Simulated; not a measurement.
Reaction (redistribution): `[CH3][SnH2][SiH2]N` + `CCO[SiH2]Cl` → `CC[O][SnH2][CH3]` + `N[SiH2][SiH2]Cl`

Computed with an electronic-structure code on PBE0-D4/def2-TZVP structures; ΔE is electronic, products minus reactants. CCSD(T)/CBS is the MP2 limit (def2-TZVPP, def2-QZVPP) plus CCSD(T) − MP2 in def2-TZVPP, frozen cores. def2 core potentials past Kr. For Sn outer-core shells are correlated without core-valence functions, which leaves a few kJ/mol of doubt a bond. Each species was taken in one conformer, which may not be the lowest.

```tsv
species	SCS-MP2/def2-QZVPP energy (Eh)
`[CH3][SnH2][SiH2]N`	-600.99071
`CCO[SiH2]Cl`	-904.29699
`CC[O][SnH2][CH3]`	-409.04658
`N[SiH2][SiH2]Cl`	-1096.20010
```

Question: Work out ΔE.

Answer: ΔE = (-409.04658) + (-1096.20010) − (-600.99071) − (-904.29699) = 0.04102 Eh = +107.7 kJ/mol. CCSD(T)/CBS gives +104.2 kJ/mol.

Largest T1 diagnostic among the species: 0.012.

From PBE to PBE0 (25 % exact exchange), in def2-TZVPP and without D4, ΔE moves by +6.2 kJ/mol.

Wall times of runs on species here: CCSD(T)/def2-TZVPP single point (4 runs), 18 s to 7.2 min each. They ran on 2 to 4 threads of various AMD EPYC and Arm Neoverse processors, plus one NVIDIA H100 GPU for one of the runs. Shared hosts and GPUs; development build.
